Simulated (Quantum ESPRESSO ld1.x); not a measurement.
Q: Cf II, 97 electrons, occupied as [Rn] 5f10 7s1. Calculated with ld1.x of Quantum ESPRESSO 7.5: scalar-relativistic Kohn-Sham, revPBE, spin-unpolarised, spherical densities, point nucleus. Some entries of the table are withheld. Estimate them.

orbital  occ.  eigenvalue (hartree)  <1/r> (bohr^-1)
1s          2              -4992.24            139.0
2s          2                   (1)            32.76
2p          6              -774.385              (2)
3s          2              -246.553            11.98
3p          6              -196.692            10.16
3d         10              -157.965            9.355
4s          2              -65.2406            5.243
4p          6              -49.0187            4.520
4d         10              -34.2717            4.080
4f         14              -19.1685            3.741
5s          2              -15.0297            2.412
5p          6              -9.87529            2.054
5d         10              -4.88713            1.721
6s          2              -2.31196            1.018
6p          6              -1.13002           0.7805
5f         10              -0.39070            1.136
7s          1              -0.33840           0.3468

A: 
(1) 2s eigenvalue (hartree): -956.895
(2) 2p <1/r> (bohr^-1): 26.21

The run behind this took 0.9 s on one thread of Intel Xeon at 2.6 GHz. The host was shared, so the time is rough.
